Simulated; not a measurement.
## Energy profile

The step: CH₆GaNO ([CH3][O][GaH][NH2]) → CH₃GaO ([CH2]1[O][GaH]1) + NH₃ (still joined by a long Ga–N bond); bonds formed: Ga1–C4, N2–H5; bonds broken: C4–H5; bonds weakened to dative contacts: Ga1–N2 (atoms numbered as in the saddle structure below).

Ga1  (-0.087, 0.315, 1.126)
N2  (1.344, -0.511, 0.027)
O3  (-1.549, -0.511, 0.468)
C4  (-1.121, 0.236, -0.707)
H5  (0.397, -0.042, -0.690)
H6  (0.184, 1.298, 2.280)
H7  (1.519, -1.507, 0.084)
H8  (2.214, -0.013, -0.105)
H9  (-1.732, 1.128, -0.879)
H10  (-1.171, -0.393, -1.605)
(Å)

Electronic energies by CCSD(T) at an estimated basis limit (MP2 extrapolated from triple and quadruple zeta, plus CCSD(T) − MP2 in triple zeta), on PBE0-D4/def2-TZVP structures; CH6GaNO, singlet; no counterpoise correction. Computed with an electronic-structure code (basis: def2-TZVPP and def2-QZVPP); correlated methods freeze the cores. Filled d shells of the heavier atoms are correlated. The def2 sets are not built for correlating such inner shells, so the correlated values are less sure here. Extrapolation: Hartree–Fock as exp(−7.88 √X), correlation as X^−2.97.

Task: Give the profile in eV, counted from the start structure. (An estimate is asked for; the value comes from the calculation.)

Result: The calculation gives:
```
                                                                                                           point     eV
                                                                                                 start structure  0.000
                                                                                                          saddle  2.862
                                                                                                   end structure  1.503
separated: CH3GaO (linked as [CH2]1[O][GaH]1; Ga1, O3, C4, H6, H9, H10; singlet) + NH3 (N2, H5, H7, H8; singlet)  2.601
```

No T1 diagnostic of these runs exceeds 0.019.

For scale, one of the runs: CCSD(T)/def2-TZVPP, 225 basis functions, launched by `dft run in.yaml --threads 4 --pin off --events-out ev --progress --plain --max-ram 9574MiB`. Time: 2.4 min of wall clock on 4 CPU threads of an Arm Neoverse V1; the host was shared. Peak host memory: 3.8 GiB.
